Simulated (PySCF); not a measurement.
C6H9Br.
Numbering: `[CH3:1][C@@H:2]1[CH:3]=[CH:4][C@:5]1([CH3:6])[Br:7]` (hydrogens: H8, H9, H10 on C1; H11 on C2; H12 on C3; H13 on C4; H14, H15, H16 on C6)

Level: B3LYP/def2-SVPD in PySCF, non-relativistic, on one gas-phase PBE0-D3(BJ)/def2-SVP geometry that isn't relaxed in the solvent. The solvent is an IEF-PCM continuum (cavity from Bondi-type radii × 1.2), and excitations are vertical TDDFT with non-equilibrium linear response and a frozen core. Specific hydrogen bonds and non-electrostatic terms are outside this model. Spin–orbit coupling is left out although an atom past zinc is present.

Gas-phase singlets (H = HOMO, L = LUMO):

```csv
state,E (eV),λ (nm),f,leading configurations
S1,5.468,227,0.027,"H→L 79%, H-2→L 16%"
S2,5.578,222,0.000,H-1→L 97%
S3,6.146,202,0.063,"H-2→L 69%, H→L+1 18%"
S4,6.470,192,0.051,"H→L+1 67%, H-2→L+1 12%"
S5,6.559,189,0.008,H-1→L+1 89%
```

Task: What are the lowest 5 singlets in chloroform (ε = 4.711)?

Result: 
```tsv
state	E (eV)	λ (nm)	f	leading configurations	change by rank (eV)
S1	5.523	224	0.061	H→L 80%, H-2→L 14%	+0.055
S2	5.699	218	0.001	H-1→L 97%	+0.121
S3	6.075	204	0.078	H-2→L 79%, H→L 9%	-0.071
S4	6.560	189	0.076	H→L+1 74%, H-2→L+1 13%	+0.090
S5	6.711	185	0.015	H-1→L+1 84%, H-3→L 9%	+0.152
```

Task: Give the list for acetone (ε = 20.49), n² = 1.85.

Result: 
| state | E (eV) | λ (nm) | f | leading configurations | change by rank (eV) |
| --- | --- | --- | --- | --- | --- |
| S1 | 5.539 | 224 | 0.064 | H→L 81%, H-2→L 13% | +0.071 |
| S2 | 5.743 | 216 | 0.002 | H-1→L 97% | +0.165 |
| S3 | 6.071 | 204 | 0.064 | H-2→L 81%, H→L 9% | -0.075 |
| S4 | 6.601 | 188 | 0.074 | H→L+1 73%, H-2→L+1 14% | +0.131 |
| S5 | 6.758 | 183 | 0.020 | H-1→L+1 74%, H-3→L 19% | +0.199 |

Task: The ground-state energy changes by -0.127 eV from gas to acetone. By how much does the total energy of gas-phase S1 change?

Result: E(S1) = E(S0) + excitation energy, so it changes by -0.127 + 0.071 = -0.056 eV: it is lowered less than the ground state, which is what a blue shift means. This is the vertical state, with the slow part of the continuum still set for S0.

Task: How do the frontier levels move from gas to acetone?

Result: 
| orbital | gas (eV) | solvent (eV) | change (eV) | Löwdin shares, gas | Löwdin shares, solvent |
| --- | --- | --- | --- | --- | --- |
| LUMO+2 | 0.56 | 0.65 | +0.09 | Br7 17 %, C3 13 %, C4 12 %, C6 10 % | Br7 29 %, C4 12 %, C6 10 %, C3 9 % |
| LUMO+1 | 0.10 | 0.15 | +0.05 | Br7 28 %, C5 13 %, C4 13 %, C3 8 % | Br7 27 %, C4 18 %, C3 12 %, C5 11 % |
| LUMO | -0.83 | -0.79 | +0.04 | Br7 28 %, C3 25 %, C4 18 %, C5 13 % | Br7 34 %, C3 22 %, C5 16 %, C4 14 % |
| HOMO | -7.17 | -7.16 | +0.01 | Br7 44 %, C4 20 %, C3 18 %, C2 5 % | C4 27 %, Br7 26 %, C3 25 %, C2 7 % |
| HOMO-1 | -7.46 | -7.63 | -0.17 | Br7 78 %, C5 7 %, C6 4 % | Br7 76 %, C5 8 %, C6 5 %, C2 4 % |
| HOMO-2 | -7.77 | -7.83 | -0.06 | Br7 41 %, C4 17 %, C3 15 %, C5 11 % | Br7 55 %, C4 12 %, C5 12 %, C3 8 % |
| HOMO-3 | -8.88 | -8.76 | +0.12 | Br7 18 %, C2 16 %, C5 14 %, C3 14 % | Br7 18 %, C2 16 %, C3 15 %, C5 13 % |

The HOMO–LUMO gap goes from 6.34 to 6.37 eV.

The run took 41 s on one thread of an x86-64 server (shared host). This is the whole response run at B3LYP/def2-SVPD in acetone, SCF included.
